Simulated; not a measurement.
A geometry optimisation was started from the structure below. Ge2H10Si2, drawn as [SiH3][SiH2][GeH2][GeH3].

```xyz
14

Ge    -0.5218     0.7082     1.3196
Si     1.1730     1.0894    -0.2048
Si     1.8174    -0.8634    -1.0727
Ge    -2.2906    -0.4762     0.2275
H     -1.0524     2.0610     1.8586
H      0.0240    -0.1475     2.4908
H      2.3101     1.7310     0.4713
H      0.6765     1.9611    -1.2796
H      0.6726    -1.4951    -1.7454
H      2.8982    -0.6364    -2.0433
H      2.2958    -1.7400     0.0064
H     -3.4380    -0.7382     1.2359
H     -1.7461    -1.8255    -0.3068
H     -2.8187     0.3717    -0.9575
```
Charge 0, spin multiplicity 1.

Calculation: PBE0/def2-TZVP, restricted.

After 19 energy evaluations the energy has fallen by 3.61 kcal/mol and the intended bonds are there. The end point (C1): minimum.

Final geometry:
Bonds (Å): Ge1–Si2 2.385, Ge1–Ge4 2.427, Ge1–H5 1.541, Ge1–H6 1.541, Si2–Si3 2.340, Si2–H7 1.490, Si2–H8 1.490, Si3–H9 1.488, Si3–H10 1.488, Si3–H11 1.488, Ge4–H12 1.538, Ge4–H13 1.538, Ge4–H14 1.538; angles (°): Si2–Ge1–Ge4 111.9, Si2–Ge1–H5 110.0, Si2–Ge1–H6 109.5, Ge4–Ge1–H5 109.0, Ge4–Ge1–H6 108.9, H5–Ge1–H6 107.5, Ge1–Si2–Si3 111.2, Ge1–Si2–H7 109.7, Ge1–Si2–H8 108.7, Si3–Si2–H7 109.7, Si3–Si2–H8 109.5, H7–Si2–H8 108.0, Si2–Si3–H9 109.9, Si2–Si3–H10 111.0, Si2–Si3–H11 109.9, H9–Si3–H10 108.7, H9–Si3–H11 108.5, H10–Si3–H11 108.7, Ge1–Ge4–H12 110.6, Ge1–Ge4–H13 110.3, Ge1–Ge4–H14 110.2, H12–Ge4–H13 108.6, H12–Ge4–H14 108.6, H13–Ge4–H14 108.5.

Another start of this set ends 3.71 kcal/mol lower at this level ([SiH3][GeH]([SiH3])[GeH3]; Cs). Bonds are judged by distance (1.2 times the sum of covalent radii, 1.32 for bridging hydrogen, 1.5 where pieces are held stiffly; atoms across a flat four-ring of two O, N, S or halogen bridges, and doubly bridged s-block atoms, are not joined).
